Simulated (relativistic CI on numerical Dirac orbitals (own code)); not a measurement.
# Level scheme of Th³⁸⁺

Calculated at this level of theory: Dirac-Coulomb-Breit CI, KLI orbitals optimised for each configuration, model QED (radiative potential, 1s self-energy scaled to tabulated hydrogen-like ionisation energies), unscaled Slater integrals (own radial code, finite nucleus).

Configurations in the expansion (outside the closed core [Ar] 3d10 4p6 4d10): 4s²4f⁶, 4s²4f⁵5s, 4s²4f⁵5p, 4s4f⁷, 4s²4f⁵6s. Levels of other configurations are missing.

The lowest level is 4s²4f⁶ ⁵D0, with 43 % of that term; Hund's rules for 4s²4f⁶ give ⁷F with J = 0, of which the calculation keeps J, while another term leads.

```
No.  Configuration  Term   J  E (cm⁻¹)   %  jj configuration (%)
  1         4s²4f⁶    ⁵D   0         0  43          4f5/2^6 (92)
  2         4s²4f⁶    ⁵D   1     60806  50    4f5/2^5 4f7/2 (91)
  3         4s²4f⁶    ⁷F   2     99524  50    4f5/2^5 4f7/2 (51)
  4         4s²4f⁶    ³H   6    121464  20    4f5/2^5 4f7/2 (89)
  5         4s²4f⁶    ⁷F   3    122358  49    4f5/2^5 4f7/2 (48)
  6         4s²4f⁶    ⁷F   4    137629  42    4f5/2^5 4f7/2 (47)
  7         4s²4f⁶    ⁷F   5    143959  31    4f5/2^5 4f7/2 (50)
  8         4s²4f⁶    ⁷F   0    146268  61  4f5/2^4 4f7/2^2 (82)
  9         4s²4f⁶    ⁷F   6    175654  26  4f5/2^4 4f7/2^2 (81)
 10         4s²4f⁶    ³F   2    176530  28  4f5/2^4 4f7/2^2 (56)
 11         4s²4f⁶    ⁷F   1    186588  39  4f5/2^4 4f7/2^2 (64)
 12         4s²4f⁶    ³G   3    188317  27    4f5/2^5 4f7/2 (40)
 13         4s²4f⁶    ⁷F   4    200832  27    4f5/2^5 4f7/2 (37)
 14         4s²4f⁶    ⁵L   7    202336  37  4f5/2^4 4f7/2^2 (95)
 15         4s²4f⁶    ⁷F   5    203823  29  4f5/2^4 4f7/2^2 (48)
 16         4s²4f⁶    ⁵D   2    214073  39  4f5/2^4 4f7/2^2 (76)
 17         4s²4f⁶    ³M  10    219550  34  4f5/2^4 4f7/2^2 (94)
 18         4s²4f⁶    ³H   5    222631  18  4f5/2^4 4f7/2^2 (79)
 19         4s²4f⁶    ⁵L   8    223492  32  4f5/2^4 4f7/2^2 (85)
 20         4s²4f⁶    ³F   3    227475  20  4f5/2^4 4f7/2^2 (78)
 21         4s²4f⁶    ⁵H   4    229322  28  4f5/2^4 4f7/2^2 (75)
 22         4s²4f⁶    ⁵L   6    232024  18  4f5/2^4 4f7/2^2 (56)
 23         4s²4f⁶    ⁵G   2    235057  33  4f5/2^4 4f7/2^2 (78)
 24         4s²4f⁶    ⁵L   9    237337  34  4f5/2^4 4f7/2^2 (77)
 25         4s²4f⁶    ⁵H   4    245046  21  4f5/2^4 4f7/2^2 (89)
 26         4s²4f⁶    ⁵G   3    247617  20  4f5/2^4 4f7/2^2 (74)
 27         4s²4f⁶    ⁵I   5    249171  24  4f5/2^4 4f7/2^2 (86)
 28         4s²4f⁶    ⁵K   6    250965  24  4f5/2^4 4f7/2^2 (81)
 29         4s²4f⁶    ⁵I   7    251923  22  4f5/2^4 4f7/2^2 (66)
 30         4s²4f⁶    ⁵D   0    258808  66  4f5/2^3 4f7/2^3 (51)
 31         4s²4f⁶    ⁵K   8    259638  26  4f5/2^4 4f7/2^2 (82)
 32         4s²4f⁶    ⁵I   6    259770  23  4f5/2^4 4f7/2^2 (86)
 33         4s²4f⁶    ³H   4    262114  21  4f5/2^4 4f7/2^2 (68)
 34         4s²4f⁶    ⁵G   3    267868  30  4f5/2^3 4f7/2^3 (63)
 35         4s²4f⁶    ⁵K   5    268446  28  4f5/2^4 4f7/2^2 (47)
 36         4s²4f⁶    ⁵K   7    271766  22  4f5/2^4 4f7/2^2 (63)
 37         4s²4f⁶    ⁵F   1    273757  37  4f5/2^3 4f7/2^3 (66)
 38         4s²4f⁶    ³H   6    276386  22  4f5/2^4 4f7/2^2 (49)
 39         4s²4f⁶    ⁵G   2    277829  43  4f5/2^4 4f7/2^2 (68)
 40         4s²4f⁶    ³F   4    280345  28  4f5/2^4 4f7/2^2 (49)
 41         4s²4f⁶    ⁵I   8    281085  36  4f5/2^3 4f7/2^3 (55)
 42         4s²4f⁶    ⁵G   2    288019  27  4f5/2^3 4f7/2^3 (58)
 43         4s²4f⁶    ³F   3    288638  21  4f5/2^4 4f7/2^2 (56)
 44         4s²4f⁶    ³O  10    290429  41  4f5/2^3 4f7/2^3 (92)
 45         4s²4f⁶    ³H   5    294301  34  4f5/2^3 4f7/2^3 (51)
 46         4s²4f⁶    ⁵D   3    298338  35  4f5/2^3 4f7/2^3 (75)
 47         4s²4f⁶    ⁵H   6    301690  28  4f5/2^3 4f7/2^3 (65)
 48         4s²4f⁶    ⁵F   4    302286  25  4f5/2^4 4f7/2^2 (50)
 49         4s²4f⁶    ⁵L   9    302432  39  4f5/2^3 4f7/2^3 (74)
 50         4s²4f⁶    ⁵F   5    303926  30  4f5/2^3 4f7/2^3 (53)
 51         4s²4f⁶    ³P   1    305581  40  4f5/2^3 4f7/2^3 (57)
 52         4s²4f⁶    ³M   8    305996  35  4f5/2^3 4f7/2^3 (80)
 53         4s²4f⁶    ³I   7    306612  27  4f5/2^3 4f7/2^3 (59)
 54         4s²4f⁶    ⁵D   4    309583  32  4f5/2^3 4f7/2^3 (63)
 55         4s²4f⁶    ³O  11    310962  66  4f5/2^3 4f7/2^3 (99)
 56         4s²4f⁶    ⁵G   6    315140  29  4f5/2^3 4f7/2^3 (72)
 57         4s²4f⁶    ³O  12    315716  57  4f5/2^3 4f7/2^3 (98)
 58         4s²4f⁶    ⁵G   5    315741  23  4f5/2^3 4f7/2^3 (81)
 59         4s²4f⁶    ³H   4    316375  31  4f5/2^4 4f7/2^2 (60)
 60         4s²4f⁶    ⁵I   7    321282  32  4f5/2^3 4f7/2^3 (91)
 61         4s²4f⁶    ⁵P   1    322568  37  4f5/2^3 4f7/2^3 (94)
 62         4s²4f⁶    ⁵K   9    323769  40  4f5/2^3 4f7/2^3 (95)
 63         4s²4f⁶    ³K   6    325730  28  4f5/2^3 4f7/2^3 (64)
 64         4s²4f⁶    ⁵G   3    327104  20  4f5/2^3 4f7/2^3 (71)
 65         4s²4f⁶    ³G   5    328301  34  4f5/2^4 4f7/2^2 (48)
 66         4s²4f⁶    ³H   4    332212  20  4f5/2^3 4f7/2^3 (69)
 67         4s²4f⁶    ³F   2    333069  25  4f5/2^4 4f7/2^2 (52)
 68         4s²4f⁶    ³M   8    334125  47  4f5/2^3 4f7/2^3 (91)
 69         4s²4f⁶    ³I   5    334794  32  4f5/2^3 4f7/2^3 (77)
 70         4s²4f⁶    ³N  10    336662  50  4f5/2^3 4f7/2^3 (96)
```

Energies count from the lowest computed level. Filled j subshells are mostly left out of the jj labels.

The mean weight of the leading LS term, summed over parents, in these 70 levels is 33 %, and that of the leading jj configuration (from the same eigenvectors) 70 %, so jj coupling describes them better and the LS labels are nominal.

At this charge energies of transitions that change n are usually good to better than 1 %, and those within a shell (Δn = 0) to a few per cent. Terms inside the open d or f shell come out 10 to 20 % too wide with unscaled integrals.

LS names give the leading component of a level, which can be under half, so a name can repeat, a term be missing and a line seem to break the LS rules.

The run behind this took 2.4 s of wall time on one thread (processor not recorded).
